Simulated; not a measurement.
AlF$_{3}$, singlet, geometry from GFN2-xTB (such geometries of metal compounds can be far from the true shape).

The program was given this input:
Input:
```yaml
crystal:
  periodic: [false, false, false]
  atoms:
    - {symbol: Al, position_ang: [0.00000000, -0.00000000, -0.00000000]}
    - {symbol: F, position_ang: [-0.02093275, 1.63085400, 0.03791596]}
    - {symbol: F, position_ang: [1.42318261, -0.79710311, -0.02717492]}
    - {symbol: F, position_ang: [-1.40224986, -0.83375089, -0.01074104]}
basis:
  gaussian:
    orbitals: 6-31G
magnetization: {spin_polarized: false}
correlation: {method: bccd}
```

**Question.** Give the number of basis functions at the level BCCD/6-31G.

**Answer.** 40

**Question.** Estimate the coupled-cluster correlation energy (without the perturbative part) that BCCD/6-31G returns for this input.

**Answer.** -0.3992 Eh

**Question.** What MP2 correlation energy does BCCD/6-31G give?

**Answer.** -0.4046 Eh
